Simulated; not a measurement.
Ru2(CO)6Se2 (Ru2C6Se2O6), 16 atoms. Hardware: 2 threads of AMD EPYC 7R13 on a shared host and a share (18 GiB) of an NVIDIA H100 80GB HBM3.

In the def2 sets Ru takes a core potential; there is no spin–orbit coupling. Correlated methods freeze 30 core orbitals; core or outer-core shells of Ru, Se are correlated, in sets that lack core-valence functions. Single mean-field runs in def2-TZVP are fitted with def2-universal-jkfit.

Task: How many basis functions does each of these runs have, and roughly what does it cost? r2SCAN-D4/def2-TZVP, charge 0 singlet, energy, from earlier orbitals; PBE0-D4/def2-TZVP, charge -1 doublet at the geometry of the charge 0 singlet, energy; PBE-D4/def2-TZVP, charge 1 doublet at the geometry of the charge 0 singlet, energy, from earlier orbitals; BLYP-D4/def2-TZVP, charge 1 doublet at the geometry of the charge 0 singlet, energy, from earlier orbitals; MP2/def2-TZVP, charge 0 singlet, energy, from earlier orbitals; PBE0-D4/def2-TZVP, charge 1 doublet at the geometry of the charge 0 singlet, energy; CAM-B3LYP-D4/def2-TZVP, charge 0 singlet, energy, from earlier orbitals; BLYP-D4/def2-TZVP, charge -1 doublet at the geometry of the charge 0 singlet, energy, from earlier orbitals; BLYP-D4/def2-TZVP, charge 0 singlet, energy and forces, from earlier orbitals; r2SCAN-D4/def2-SVP, charge 0 singlet, relaxation, 6 steps; PBE0-D4/def2-SVP, charge 0 singlet, energy, from earlier orbitals; PBE-D4/def2-TZVP, charge -1 doublet at the geometry of the charge 0 singlet, energy, from earlier orbitals.

Result: Other jobs shared the machine, so times can vary by a factor of up to 3.

```csv
run,functions,fitting or Cholesky vectors,wall time,peak host memory (GiB)
"r2SCAN-D4/def2-TZVP, charge 0 singlet, energy, from earlier orbitals",548,1954,6.5 s,1
"PBE-D4/def2-TZVP, charge -1 doublet at the geometry of the charge 0 singlet, energy, from earlier orbitals",548,1954,8 s,1.1
"BLYP-D4/def2-TZVP, charge 0 singlet, energy and forces, from earlier orbitals",548,1954,9 s,1
"PBE-D4/def2-TZVP, charge 1 doublet at the geometry of the charge 0 singlet, energy, from earlier orbitals",548,1954,9.5 s,1.2
"PBE0-D4/def2-SVP, charge 0 singlet, energy, from earlier orbitals",294,2910,9.5 s,0.95
"BLYP-D4/def2-TZVP, charge 1 doublet at the geometry of the charge 0 singlet, energy, from earlier orbitals",548,1954,10 s,1.1
"BLYP-D4/def2-TZVP, charge -1 doublet at the geometry of the charge 0 singlet, energy, from earlier orbitals",548,1954,11 s,1.1
"CAM-B3LYP-D4/def2-TZVP, charge 0 singlet, energy, from earlier orbitals",548,1954,12 s,1
"PBE0-D4/def2-TZVP, charge 1 doublet at the geometry of the charge 0 singlet, energy",548,1954,12 s,1.2
"MP2/def2-TZVP, charge 0 singlet, energy, from earlier orbitals",548,3820,15 s,1.1
"PBE0-D4/def2-TZVP, charge -1 doublet at the geometry of the charge 0 singlet, energy",548,1954,20 s,1.2
"r2SCAN-D4/def2-SVP, charge 0 singlet, relaxation, 6 steps",294,3096,35 s,0.97
```
